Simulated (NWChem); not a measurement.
System: BAsH₆; SMILES of its parts B.[AsH3]

Input file for NWChem:

```
start job
memory heap 200 mb stack 900 mb global 1100 mb
geometry units angstroms
  B      0.571102     1.372757     0.954032
  H      1.737092     1.170280     1.075501
  H      0.301124     2.318161     0.281433
  H     -0.049991     1.295086     1.965707
  As    -0.094865    -0.228155    -0.158564
  H      0.416496    -0.521829    -1.522451
  H     -1.518785    -0.392096    -0.550620
  H      0.042178    -1.634185     0.302144
end
basis spherical
  * library def2-svp
end
dft
  xc pbe0
  iterations 150
end
driver
  maxiter 120
end
task dft optimize
task dft freq
```

The level has its own optimisation; frequencies are unscaled.

### Question
Predict the main results of this run. (PBE0/def2-SVP.) Quantities: r B–H (Å); r As–B (Å); r As–H (Å); highest harmonic frequency (cm⁻¹); lowest (cm⁻¹); zero-point energy (kcal/mol); dipole (D).

### Answer
| Item | Result |
|---|---|
| r B–H (Å) | 1.219 |
| r As–B (Å) | 2.051 |
| r As–H (Å) | 1.510 |
| highest harmonic frequency (cm⁻¹) | 2569 |
| lowest (cm⁻¹) | 194 |
| zero-point energy (kcal/mol) | 33.8 |
| dipole (D) | 4.06 |
